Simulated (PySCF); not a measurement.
**Distorted geometries of At(CH3)2H3**

At(CH3)2H3 (singlet). PySCF 2.14.0, RKS TPSS, At def2-SVP with ECP60, C def2-SVP, H def2-SVP; non-relativistic Hamiltonian with scalar-relativistic core potentials where named; density fitting; no spin-orbit coupling. Relaxed geometry:

```xyz
12

At    0.2059   -0.3600    0.0000
C     0.0282   -0.0493    2.4345
H    -1.0454   -0.0107    2.6793
H     0.5190   -0.9075    2.9241
H     0.5394    0.8956    2.6793
C     0.0282   -0.0493   -2.4345
H    -1.0454   -0.0107   -2.6793
H     0.5394    0.8956   -2.6793
H     0.5190   -0.9075   -2.9241
H     1.7791    0.8184    0.0000
H    -0.6700    1.1715    0.0000
H    -1.6076   -1.1184    0.0000
```

Task: Order these distorted geometries by energy above the relaxed one, lowest first.
A.
```xyz
12

At    0.4406   -0.4979    0.1166
C     0.0916    0.1999    2.6097
H    -0.8406   -0.2796    2.7789
H     0.6262   -0.8717    2.8829
H     0.4265    0.8487    2.5706
C    -0.2992    0.1861   -2.6311
H    -1.0296    0.0507   -2.8052
H     0.5826    0.6780   -2.7944
H     0.4594   -0.8071   -3.0070
H     1.7836    1.0385    0.3757
H    -0.7338    1.0581   -0.1152
H    -1.7177   -1.2360    0.0186
```
B.
```xyz
12

At    0.1874   -0.3830   -0.0438
C     0.0484   -0.0702    2.4526
H    -1.0225   -0.0059    2.6304
H     0.5359   -0.9129    2.9724
H     0.5087    0.9268    2.7082
C    -0.0468   -0.1176   -2.4340
H    -1.0445   -0.0234   -2.7061
H     0.5578    0.9017   -2.7003
H     0.5417   -0.8914   -2.9502
H     1.7458    0.8322   -0.0253
H    -0.6970    1.2183    0.0705
H    -1.5253   -1.1070    0.0257
```
C.
```xyz
12

At    0.1295   -0.3925   -0.0621
C    -0.1061   -0.1105    2.4874
H    -1.1378   -0.1046    2.7439
H     0.6084   -0.9468    2.9214
H     0.4619    0.8683    2.5753
C    -0.0118   -0.0949   -2.6534
H    -0.9047   -0.0320   -2.6417
H     0.4953    0.9501   -2.5939
H     0.5377   -0.8763   -2.8701
H     1.8752    0.9450    0.0247
H    -0.5750    1.0393   -0.0203
H    -1.5829   -0.8774    0.0886
```

Result: B (0.41 eV), C (2.47 eV), A (13.04 eV).

Task: Which forces (eV/Å) act in the one that lies 0.41 eV up?

Result: 
```
At   0.78  0.83  1.00
C    0.62  0.80 -0.33
H   -0.53 -0.23  0.18
H   -0.07  0.07  0.01
H   -0.07 -0.76 -0.25
C    4.06  2.59 -0.22
H   -2.37  0.00 -0.74
H   -1.46 -1.98  0.70
H   -0.34 -0.42  0.05
H    0.01 -0.04 -0.10
H    0.20 -0.60 -0.25
H   -0.84 -0.27 -0.05
```
Forces carry noise of the integration grid, about 0.01 to 0.03 eV/Å.

No frequency check is given that shows the relaxed geometry to be a minimum.

Cost: 4 timed runs behind this (inputs of 12 atoms) needed 5.2 to 51 s of wall time each, on 2 threads of Intel Xeon 6975P-C (Granite Rapids). The hosts were shared with other jobs.
